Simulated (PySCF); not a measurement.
PySCF input (CCSD(T)/cc-pVDZ):

```python
from pyscf import gto, scf, mp, cc as ccmod

mol = gto.M(
    atom='''
    Si    0.00000000   -0.00000000   -0.00000000
    H    -0.01759518   -0.02301502    1.61556330
    H     0.01759518    0.02301502   -1.61556330
    H     1.53014524    0.00631692    0.01675488
    H    -0.77074903    1.32193119    0.01043772
    H    -0.75939621   -1.32824811   -0.02719260
    ''',
    basis='cc-pvdz',
    charge=-1,
    spin=0,
    verbose=4,
)

mf = scf.RHF(mol)
mf.conv_tol = 1e-10
mf.max_cycle = 100
mf.kernel()
mp2 = mp.MP2(mf, frozen=5).run()
cc = ccmod.CCSD(mf, frozen=5)
cc.max_cycle = 100
cc.kernel()
et = cc.ccsd_t()
print(f'E(CCSD(T)) = {cc.e_tot + et:.9f}')
```

Output:

```
PySCF version 2.14.0

[INPUT] verbose = 4
[INPUT] num. atoms = 6
[INPUT] num. electrons = 20
[INPUT] charge = -1
[INPUT] spin (= nelec alpha-beta = 2S) = 0
[INPUT] symmetry False subgroup None
[INPUT] Mole.unit = angstrom
[INPUT] Symbol           X                Y                Z      unit          X                Y                Z       unit  Magmom
[INPUT]  1 Si     0.000000000000   0.000000000000   0.000000000000 AA    0.000000000000   0.000000000000   0.000000000000 Bohr   0.0
[INPUT]  2 H     -0.017595180000  -0.023015020000   1.615563300000 AA   -0.033250071312  -0.043492084551   3.052972173899 Bohr   0.0
[INPUT]  3 H      0.017595180000   0.023015020000  -1.615563300000 AA    0.033250071312   0.043492084551  -3.052972173899 Bohr   0.0
[INPUT]  4 H      1.530145240000   0.006316920000   0.016754880000 AA    2.891555434407   0.011937248751   0.031662134450 Bohr   0.0
[INPUT]  5 H     -0.770749030000   1.321931190000   0.010437720000 AA   -1.456504577474   2.498087904620   0.019724432165 Bohr   0.0
[INPUT]  6 H     -0.759396210000  -1.328248110000  -0.027192600000 AA   -1.435050856933  -2.510025153371  -0.051386566615 Bohr   0.0

nuclear repulsion = 25.8834043885802
number of shells = 20
number of NR pGTOs = 76
number of NR cGTOs = 43
basis = cc-pvdz
ecp = {}

******** <class 'pyscf.scf.hf.RHF'> ********
method = RHF
initial guess = minao
damping factor = 0
level_shift factor = 0
DIIS = <class 'pyscf.scf.diis.CDIIS'>
diis_start_cycle = 1
diis_space = 8
diis_damp = 0
SCF conv_tol = 1e-10
SCF conv_tol_grad = None
SCF max_cycles = 100
direct_scf = True
direct_scf_tol = 1e-13
Set gradient conv threshold to 1e-05
Initial guess from minao.
init E= -291.269960175281
  HOMO = -0.175627685786761  LUMO = 0.124762558345283  gap/eV = 8.17403
cycle= 1 E= -291.728622764231  delta_E= -0.459  |g|= 0.169  |ddm|= 1.73
  HOMO = -0.0647888630634181  LUMO = 0.392597621036335  gap/eV = 12.44612
cycle= 2 E= -291.742760789583  delta_E= -0.0141  |g|= 0.0403  |ddm|= 0.362
  HOMO = -0.0832780708941079  LUMO = 0.385802624814538  gap/eV = 12.76434
cycle= 3 E= -291.74368741542  delta_E= -0.000927  |g|= 0.00756  |ddm|= 0.106
  HOMO = -0.0805045133692386  LUMO = 0.388512231864018  gap/eV = 12.76260
cycle= 4 E= -291.743729815043  delta_E= -4.24e-05  |g|= 0.00159  |ddm|= 0.0215
  HOMO = -0.0806241466132929  LUMO = 0.388406666484067  gap/eV = 12.76298
cycle= 5 E= -291.743731949907  delta_E= -2.13e-06  |g|= 0.000243  |ddm|= 0.00569
  HOMO = -0.0806379027496544  LUMO = 0.388439670016785  gap/eV = 12.76425
cycle= 6 E= -291.743732006976  delta_E= -5.71e-08  |g|= 3.43e-05  |ddm|= 0.00108
  HOMO = -0.0806408597651882  LUMO = 0.388438879354607  gap/eV = 12.76431
cycle= 7 E= -291.74373200813  delta_E= -1.15e-09  |g|= 5.77e-06  |ddm|= 0.000199
  HOMO = -0.0806414250092633  LUMO = 0.388438659398067  gap/eV = 12.76432
cycle= 8 E= -291.743732008173  delta_E= -4.35e-11  |g|= 1.31e-06  |ddm|= 3.86e-05
  HOMO = -0.0806413795593302  LUMO = 0.388438742465882  gap/eV = 12.76432
Extra cycle  E= -291.743732008173  delta_E= -3.41e-13  |g|= 5.77e-07  |ddm|= 6.02e-06
converged SCF energy = -291.743732008173

******** <class 'pyscf.mp.mp2.RMP2'> ********
nocc = 5, nmo = 38
frozen orbitals 5
E(RMP2) = -291.890554522017  E_corr = -0.146822513843579
E(SCS-RMP2) = -291.906154017538  E_corr = -0.162422009365016
E_corr(same-spin) = -0.0158827006699377
E_corr(oppo-spin) = -0.130939813173641

******** <class 'pyscf.cc.ccsd.CCSD'> ********
CC2 = 0
CCSD nocc = 5, nmo = 38
frozen orbitals 5
max_cycle = 100
direct = 0
conv_tol = 1e-07
conv_tol_normt = 1e-05
diis_space = 6
diis_start_cycle = 0
diis_start_energy_diff = 1e+09
Init t2, MP2 energy = -291.890554521888  E_corr(MP2) -0.146822513714003
Init E_corr(CCSD) = -0.146822513714276
cycle = 1  E_corr(CCSD) = -0.174624128606762  dE = -0.0278016149  norm(t1,t2) = 0.0443183
cycle = 2  E_corr(CCSD) = -0.181345384025019  dE = -0.00672125542  norm(t1,t2) = 0.0147285
cycle = 3  E_corr(CCSD) = -0.184299961753491  dE = -0.00295457773  norm(t1,t2) = 0.00591562
cycle = 4  E_corr(CCSD) = -0.184245525624187  dE = 5.44361293e-05  norm(t1,t2) = 0.00121011
cycle = 5  E_corr(CCSD) = -0.184203129677355  dE = 4.23959468e-05  norm(t1,t2) = 0.000338235
cycle = 6  E_corr(CCSD) = -0.184214584838721  dE = -1.14551614e-05  norm(t1,t2) = 0.000116068
cycle = 7  E_corr(CCSD) = -0.184214077477781  dE = 5.0736094e-07  norm(t1,t2) = 3.62509e-05
cycle = 8  E_corr(CCSD) = -0.18421428986751  dE = -2.12389729e-07  norm(t1,t2) = 9.82502e-06
cycle = 9  E_corr(CCSD) = -0.184214333795355  dE = -4.39278454e-08  norm(t1,t2) = 2.98661e-06
CCSD converged
E(CCSD) = -291.9279463419688  E_corr = -0.1842143337953552
CCSD(T) correction = -0.00306587758682916
E(CCSD(T)) = -291.931012220
```
